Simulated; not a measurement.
`[CH3][In]([CH3])[OH]` + `C[CH](F)[InH2]` → `[CH3][In]([OH])[F]` + `C[CH](C)[InH2]`  (redistribution)

Isolated molecules relaxed with PBE0-D4/def2-TZVP; ΔE leaves out vibrations. CCSD(T)/CBS adds triple-zeta CCSD(T) − MP2 to the extrapolated MP2 energy (def2 sets, frozen cores). Functionals use def2-TZVPP. Elements past krypton have def2 core potentials. For In outer-core shells are correlated without core-valence functions, which leaves a few kJ/mol of doubt a bond. Each species was taken in one conformer, which may not be the lowest.

Question: Is it downhill or uphill in electronic energy at CCSD(T)/CBS, and by how much? (Best estimate.)

Answer: Computed: Downhill: ΔE = -128.4 kJ/mol.

Question: What do these levels give: PBE-D4, r2SCAN-D4, PBE0-D4, r2SCAN0-D4, revPBE, r2SCAN, r2SCANh, CAM-B3LYP, HF/def2-SVP, MP2/def2-SVP, CCSD/def2-SVP, CCSD(T)/def2-TZVPP? (Best estimate.)

Answer: The calculation gave: PBE-D4 -115.1, r2SCAN-D4 -119.4, PBE0-D4 -117.8, r2SCAN0-D4 -120.2, revPBE -111.9, r2SCAN -118.7, r2SCANh -118.9, CAM-B3LYP -114.8, HF/def2-SVP -120.4, MP2/def2-SVP -144.4, CCSD/def2-SVP -131.2, CCSD(T)/def2-TZVPP -120.7 kJ/mol.

Largest T1 diagnostic among the species: 0.016.

Leaving LDA and LC-ωPBE aside and taking each functional with its dispersion term where it has one, the values, not all of them listed here, spread over 9.7 kJ/mol, from B97M-V to PBE-D4. LDA lies +3.8 kJ/mol from PBE without D4. From PBE to PBE0 (25 % exact exchange), in def2-TZVPP and without D4, ΔE moves by −3.1 kJ/mol. The D4 term adds −4.3 kJ/mol with B3LYP and −2.3 kJ/mol with PBE0; it sums over pairs of atoms, weighted by their polarisabilities, and B3LYP, whose exchange is more repulsive, gets the larger term.

B3LYP here is the variant with VWN-RPA as its local correlation; programs differ in this.

Wall-clock times of runs on species here (8 to 13 atoms): PBE-D4/def2-TZVPP single point (4 runs), 1.9 to 6 s each; r2SCAN0-D4/def2-TZVPP single point (4 runs), 2.6 to 11 s each; B97M-V/def2-TZVPP single point (4 runs), 4.8 to 18 s each; PBE0-D4/def2-TZVP vibrational analysis (4 runs), 97 s to 10 min each. They ran on 2 to 4 threads of Arm Neoverse V1 (where recorded). Some hosts were shared with other jobs. The program was a development build.
